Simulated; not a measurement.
`FC(F)[O][ZnH]` + `O[SiH2]F` → `F[SiH2][O][ZnH]` + `OC(F)F`  (ligand exchange at a Zn–O bond)

Program: an electronic-structure code. Geometries: PBE0-D4/def2-TZVP. ΔE: electronic, gas phase. CCSD(T)/CBS adds triple-zeta CCSD(T) − MP2 to the extrapolated MP2 energy (def2 sets, frozen cores). Scalar relativity is left out up to krypton. One conformer a species, not always the lowest.

```tsv
species	CCSD(T)/CBS(def2) energy (Eh)
`FC(F)[O][ZnH]`	-2092.41029
`O[SiH2]F`	-465.96250
`F[SiH2][O][ZnH]`	-2244.35972
`OC(F)F`	-314.01610
```

(1) Work out ΔE.

Largest T1 diagnostic among the species: 0.015.

## Answers

(1) ΔE = (-2244.35972) + (-314.01610) − (-2092.41029) − (-465.96250) = -0.00303 Eh = -8.0 kJ/mol.

Leaving LDA and LC-ωPBE aside and taking each functional with its dispersion term where it has one, the values, not all of them listed here, spread over 6.5 kJ/mol, from BHLYP-D4 to revPBE-D4. At CCSD(T), def2-SVP lies −3.5 kJ/mol from the extrapolated value and def2-TZVPP +0.3 kJ/mol.

Wall-clock times of runs on species here: PBE0-D4/def2-TZVP vibrational analysis (4 runs), 38 s to 2.5 min each. They ran on 2 to 4 threads of AMD EPYC 9B14 or Arm Neoverse N1 (where recorded). Some shared hosts; development build.
